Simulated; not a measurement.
A set of 12 reactions (redistribution), with CCSD(T)/CBS values in kJ/mol:

| reaction | ΔE |
| --- | --- |
| `C[SiH2][SiH](O)Cl` + `[SiH3][N]([SiH3])[Mg][Cl]` → `C[SiH2][SiH](Cl)Cl` + `[OH][Mg][N]([SiH3])[SiH3]` | 77.5 |
| `B[SiH](F)Br` + `OBN[SiH3]` → `F[SiH](Br)N[SiH3]` + `BBO` | 35.2 |
| `CB1C[SiH2]1` + `COC[SiH2]F` → `COB1C[SiH2]1` + `CC[SiH2]F` | -180.7 |
| `C[SiH](F)O[SiH2]O` + `B[NH][GeH3]` → `O[SiH2]O[SiH2]F` + `B[N](C)[GeH3]` | 87.3 |
| `C[SiH2]O` + `O[Si](O)(O)[SeH]` → `C[SiH](O)[Si](O)(O)O` + H₂Se | 81.4 |
| `[F][Hf]([Cl])([Cl])[Cl]` + `C[N](C)[Ga]([Br])[Br]` → `C[N](C)[Hf]([F])([Cl])[Cl]` + `[Cl][Ga]([Br])[Br]` | 18.5 |
| `O[SiH](O)F` + `CN([SiH2]O)[SiH](F)F` → `CN([SiH2]O)[SiH](O)F` + `O[SiH](F)F` | 3.6 |
| `CO[Si](C)(N)Cl` + `O[Si@@H](Cl)[Si@@H](O)Cl` → `C[Si](N)(Cl)Cl` + `CO[Si@@H](O)[Si@@H](O)Cl` | 13.7 |
| `C[SiH]1[CH2][SnH2]1` + `[CH3][AlH][OH]` → `O[SiH]1[CH2][SnH2]1` + `[CH3][AlH][CH3]` | 63.7 |
| `C[SiH](C)[AlH][Cl]` + `BOC(C)C` → `CC(C)[O][AlH][Cl]` + `B[SiH](C)C` | 34.7 |
| `CO[Si](C)(N)Cl` + `C=CC(=C)[SiH3]` → `C=C[Si](N)(Cl)OC` + `C=C(C)[SiH3]` | 29.7 |
| `N#[C][Ge]([F])([F])[F]` + `N#C[Si](F)(C#N)C#N` → `N#[C][Ge]([F])([F])[C]#N` + `N#C[Si](F)(F)C#N` | -69.2 |

Computed with an electronic-structure code on PBE0-D4/def2-TZVP structures; ΔE is electronic, products minus reactants. CCSD(T)/CBS adds triple-zeta CCSD(T) − MP2 to the extrapolated MP2 energy (def2 sets, frozen cores). This one scheme is used for every species. Functionals use def2-TZVPP. B3LYP here is the variant with VWN-RPA as its local correlation; programs differ in this. def2 core potentials past Kr. For Br, Ga, Ge, Hf, Mg, Se, Sn outer-core shells are correlated without core-valence functions, which leaves a few kJ/mol of doubt a bond. Scalar relativity is left out up to krypton. Each species was taken in one conformer, which may not be the lowest. Close contacts that the SMILES don't draw, and that count in the energies: Br···B 2.66 Å in `B[SiH](F)Br`.

Q: Give the mean, mean absolute and largest difference (level minus CCSD(T)/CBS, kJ/mol) for: PBE-D4, r2SCAN-D4, PBE0-D4, B3LYP-D4, ωB97X-V, ωB97M-V, PBE, r2SCAN, B3LYP, SCS-MP2/def2-TZVPP, HF/def2-QZVPP, SCS-MP2/def2-QZVPP, HF/CBS(def2), CCSD/CBS(def2). (An estimate is asked.)

A: The calculation gave: 
| level | mean | mean absolute | largest |
| --- | --- | --- | --- |
| PBE-D4 | 2.4 | 7.7 | 20.1 |
| r2SCAN-D4 | 2.1 | 4.7 | 11.8 |
| PBE0-D4 | 1.6 | 5.2 | 11.4 |
| B3LYP-D4 | -0.2 | 3.2 | -8.7 |
| ωB97X-V | -0.6 | 2.5 | -6.5 |
| ωB97M-V | 0.3 | 2.3 | -6.2 |
| PBE | 2.7 | 7.6 | 20.6 |
| r2SCAN | 2.2 | 4.6 | 12.2 |
| B3LYP | 0.2 | 3.4 | -7.5 |
| SCS-MP2/def2-TZVPP | -1.2 | 3.0 | -7.3 |
| HF/def2-QZVPP | -2.3 | 9.0 | 25.2 |
| SCS-MP2/def2-QZVPP | -1.0 | 2.9 | 6.5 |
| HF/CBS(def2) | -2.3 | 9.0 | 25.2 |
| CCSD/CBS(def2) | -0.8 | 1.7 | -4.8 |

The largest T1 diagnostic in the set is 0.014, for `[F][Hf]([Cl])([Cl])[Cl]` (customary mark 0.02).

CCSD(T)/CBS is a level of theory with its own doubt, and the functionals carry their triple-zeta basis error, so these figures describe this set and don't rank the functionals.

Wall-clock times of runs on species here (3 to 15 atoms): PBE-D4/def2-TZVPP single point (47 runs), 0.8 to 9.1 s each on 2 to 4 threads, plus one NVIDIA H100 GPU for 10 of the runs; B3LYP-D4/def2-TZVPP single point (47 runs), 0.81 to 18 s each on 2 to 4 threads, plus one NVIDIA H100 GPU for 10 of the runs; wB97X-V/def2-TZVPP single point (47 runs), 1.3 to 23 s each on 2 to 4 threads, plus one NVIDIA H100 GPU for 10 of the runs; wB97M-V/def2-TZVPP single point (47 runs), 1.8 to 35 s each on 2 to 4 threads, plus one NVIDIA H100 GPU for 10 of the runs; PBE0-D4/def2-TZVP relaxation (47 runs), 3.7 s to 2.4 min each on 2 to 4 threads, plus one NVIDIA H100 GPU for 14 of the runs; PBE0-D4/def2-TZVP vibrational analysis (32 runs), 4.5 s to 3.9 min each on 2 to 4 threads, plus one NVIDIA H100 GPU for 6 of the runs. They ran on various AMD EPYC, Arm Neoverse and Intel Xeon processors (where recorded). Some hosts and some GPUs were shared, so the times are rough. The program was a development build.
